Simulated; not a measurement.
Consider the ligand exchange at the Al–C bond: `N=[C](O)[AlH2]` + `CCNC` → `CC[N](C)[AlH2]` + `N=CO`.

Gas-phase electronic energies from the program, PBE0-D4/def2-TZVP geometries. CBS: MP2 limit from def2 TZ/QZ plus the TZ coupled-cluster correction, frozen cores. This one scheme is used for every species. Functionals use def2-TZVPP. One conformer a species, not always the lowest.

`N=[C](O)[AlH2]`:

Z-matrix (Å, degrees):
```
C
O 1 1.350
Al 1 1.987 2 117.1
N 1 1.271 2 118.4 3 180.0
H 2 0.972 1 106.8 3 -180.0
H 3 1.581 1 123.4 2 -0.1
H 3 1.585 1 113.2 2 179.9
H 4 1.016 1 111.6 2 180.0
```

`CCNC`:

```xyz
13

C     1.554   -1.020    0.096
C     0.549    0.084    0.341
N    -0.586   -0.034   -0.549
C    -1.602    0.965   -0.310
H     1.892   -1.008   -0.942
H     2.423   -0.909    0.747
H     1.115   -2.003    0.296
H     1.017    1.058    0.155
H     0.249    0.087    1.405
H    -0.986   -0.961   -0.461
H    -2.456    0.792   -0.967
H    -1.967    0.994    0.731
H    -1.202    1.956   -0.543
```

`CC[N](C)[AlH2]`:

Z-matrix (Å, degrees):
```
C
C 1 1.512
H 1 1.093 2 111.6
H 1 1.092 2 110.0 3 -119.7
H 1 1.093 2 111.6 3 120.6
N 2 1.446 1 114.3 3 -60.3
H 2 1.102 1 109.1 3 177.1
H 2 1.102 1 109.1 3 62.3
Al 6 1.778 2 129.2 1 0.1
C 6 1.447 2 111.1 1 -179.9
H 9 1.585 6 114.7 2 180.0
H 9 1.582 6 122.1 2 -0.0
H 10 1.099 6 111.5 2 -59.9
H 10 1.099 6 111.5 2 59.8
H 10 1.092 6 110.8 2 180.0
```

`N=CO`:

```xyz
6

N     0.368   -0.885    0.395
C     0.127    0.193   -0.207
O    -1.005    0.876   -0.016
H     1.271   -1.263    0.128
H     0.764    0.704   -0.932
H    -1.524    0.376    0.632
```

```csv
level,ΔE (eV)
r2SCANh-D4,-1.04
PBE,-0.93
revPBE,-0.87
BHLYP,-0.97
```

What does CCSD(T)/CBS give? (Best estimate.)

Computed: -1.00 eV. The listed levels differ from it by -0.04, 0.07, 0.13, 0.03 eV.

Largest T1 diagnostic among the species: 0.015.

From BLYP to BHLYP (50 % exact exchange), in def2-TZVPP and without D4, ΔE moves by −0.06 eV. At CCSD(T), def2-SVP lies −0.08 eV from the extrapolated value and def2-TZVPP −0.02 eV. In def2-TZVPP, CCSD(T) changes the Hartree–Fock value by −0.09 eV (the triples alone add −0.01 eV) and MP2 changes it by −0.13 eV.

CCSD(T)/CBS has its own doubt, a few kJ/mol and more with outer-core shells, so smaller differences from it don't rank the levels.

Wall times of runs on species here (6 to 15 atoms): PBE0-D4/def2-TZVPP single point (4 runs), 0.85 to 2.8 s each; CCSD(T)/def2-SVP single point (4 runs), 0.55 to 6 s each; r2SCANh-D4/def2-TZVPP single point (4 runs), 1.6 to 4.8 s each; PBE0-D4/def2-TZVP relaxation (4 runs), 8 to 28 s each; CCSD(T)/def2-TZVPP single point (4 runs), 8 s to 8.3 min each; PBE0-D4/def2-TZVP vibrational analysis (4 runs), 23 s to 3 min each. They ran on 2 to 4 threads of Arm Neoverse V1 or Arm Neoverse V2 (where recorded). Some hosts were shared with other jobs. The program was a development build.
